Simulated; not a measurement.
Coulomb parameter of the 5f shell of neutral neptunium in the model configuration [Rn] 5f2 6d1 7s2 7p2, as a second difference U = [E(n + 0.25) + E(n - 0.25) - 2 E(n)] / (0.25)^2 with all orbitals relaxed. "Bare": the charge of the atom changes with n. "Screened": the 7p shell takes up the change at fixed total charge, which measures U(5f,5f) + U(7p,7p) - 2 U(5f,7p). All-electron calculation, scalar-relativistic Kohn-Sham, PBE, spin-unpolarised, spherical densities, point nucleus. Program: a radial shooting solver on a logarithmic mesh with Libxc functionals.

case                         configuration  E - E(n) (eV)
start                 [Rn] 5f2 6d1 7s2 7p2          0.000
bare +0.25         [Rn] 5f2.25 6d1 7s2 7p2         -3.787
bare -0.25         [Rn] 5f1.75 6d1 7s2 7p2          4.504
screened +0.25  [Rn] 5f2.25 6d1 7s2 7p1.75         -3.242
screened -0.25  [Rn] 5f1.75 6d1 7s2 7p2.25          3.602

U(bare) = 11.479 eV, U(screened by 7p) = 5.761 eV, against the Slater integral F0(5f,5f) = 19.730 eV with frozen orbitals. The step up makes a negative ion, whose loosely bound charge lowers the bare value.

Run times: 5 timed runs behind this took 0.27 to 0.29 s of wall time each (median 0.28 s), on one thread (processor not recorded).
